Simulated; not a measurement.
A set of 12 reactions (isomerisation), with CCSD(T)/CBS values in kJ/mol:

```json
{"reaction": "`NC[SiH2]O` → `OCN[SiH3]`", "ΔE": "95.9"}
{"reaction": "`[SeH]C1=NC1` → `C[Se]C#N`", "ΔE": "-155.3"}
{"reaction": "`NC[SiH2]O` → `CO[SiH2]N`", "ΔE": "-57.2"}
{"reaction": "`C=C(F)[SiH2][AlH2]` → `C=[CH][Al]([F])[SiH3]`", "ΔE": "-288.6"}
{"reaction": "`C[Se]BCl` → `CB(Cl)[SeH]`", "ΔE": "-51.0"}
{"reaction": "`C=[C](N)[GaH][CH3]` → `C/N=[C](\\C)[GaH2]`", "ΔE": "73.7"}
{"reaction": "`[CH3][GeH]1[O][SiH2]1` → `O[CH]1[SiH2][GeH2]1`", "ΔE": "231.0"}
{"reaction": "`[SiH3]C[SiH]1CO1` → `C=C[SiH2]O[SiH3]`", "ΔE": "-187.9"}
{"reaction": "`CBO[SiH2][SiH3]` → `CB(O)[SiH2][SiH3]`", "ΔE": "88.6"}
{"reaction": "`N=CCN` → `C1NCN1`", "ΔE": "95.2"}
{"reaction": "`CCCC(C)CCC` → `CC(C)C(C)C(C)C`", "ΔE": "3.9"}
{"reaction": "`C#CC(=C)[SiH3]` → `C#C/C=C\\[SiH3]`", "ΔE": "2.7"}
```

Calculated with an electronic-structure code (gas phase, PBE0-D4/def2-TZVP geometries, no zero-point term in ΔE). CBS: MP2 limit from def2 TZ/QZ plus the TZ coupled-cluster correction, frozen cores. This one scheme is used for every species. Double bonds are as drawn, so ΔE can hold a change between cis and trans. Functionals use def2-TZVPP. B3LYP here is the variant with VWN-RPA as its local correlation; programs differ in this. For Ga, Ge, Se outer-core shells are correlated without core-valence functions, which leaves a few kJ/mol of doubt a bond. Scalar relativity is left out up to krypton. Each species was taken in one conformer, which may not be the lowest.

Question: Give the mean, mean absolute and largest difference (level minus CCSD(T)/CBS, kJ/mol) for: PBE-D4, r2SCAN-D4, B3LYP-D4, B2PLYP, r2SCAN, B3LYP, HF/def2-TZVPP, MP2/def2-TZVPP, CCSD/def2-TZVPP, CCSD(T)/def2-TZVPP, HF/def2-QZVPP, SCS-MP2/def2-QZVPP, HF/CBS(def2), CCSD/CBS(def2). (Estimate.)

Answer: Computed: 
| level | mean | mean absolute | largest |
| --- | --- | --- | --- |
| PBE-D4 | 3.6 | 13.7 | 40.1 |
| r2SCAN-D4 | 3.1 | 6.0 | 21.0 |
| B3LYP-D4 | 0.5 | 4.5 | 11.9 |
| B2PLYP | 0.7 | 3.9 | 7.1 |
| r2SCAN | 3.3 | 6.2 | 21.3 |
| B3LYP | 1.3 | 5.1 | 13.7 |
| HF/def2-TZVPP | -4.2 | 15.6 | -52.6 |
| MP2/def2-TZVPP | 0.5 | 4.0 | 12.5 |
| CCSD/def2-TZVPP | -1.5 | 2.7 | -6.6 |
| CCSD(T)/def2-TZVPP | -0.8 | 2.0 | -6.8 |
| HF/def2-QZVPP | -4.1 | 15.9 | -54.1 |
| SCS-MP2/def2-QZVPP | -0.3 | 5.2 | 13.9 |
| HF/CBS(def2) | -4.1 | 16.0 | -54.3 |
| CCSD/CBS(def2) | -0.7 | 2.0 | -6.6 |

The largest T1 diagnostic in the set is 0.014, for `CB(O)[SiH2][SiH3]` (customary mark 0.02).

CCSD(T)/CBS is a level of theory with its own doubt, and the functionals carry their triple-zeta basis error, so these figures describe this set and don't rank the functionals.

Wall times of runs on species here (7 to 26 atoms): PBE-D4/def2-TZVPP single point (23 runs), 1.4 to 7.5 s each on 2 to 6 threads, plus one NVIDIA H100 GPU for 4 of the runs; B3LYP-D4/def2-TZVPP single point (23 runs), 2.5 to 8.5 s each on 2 to 6 threads, plus one NVIDIA H100 GPU for 4 of the runs; r2SCAN-D4/def2-TZVPP single point (23 runs), 2 to 7 s each on 2 to 6 threads, plus one NVIDIA H100 GPU for 4 of the runs; CCSD(T)/def2-QZVPP single point, 20 s on one NVIDIA H100 GPU, with 2 threads; PBE0-D4/def2-TZVP relaxation (23 runs), 7.5 s to 3.9 min each on 2 to 6 threads, plus one NVIDIA H100 GPU for 5 of the runs; PBE0-D4/def2-TZVP vibrational analysis (11 runs), 85 s to 4.1 min each on 2 to 4 threads. They ran on various AMD EPYC, Arm Neoverse and Intel Xeon processors (where recorded). Some hosts and some GPUs were shared, and the program was a development build.
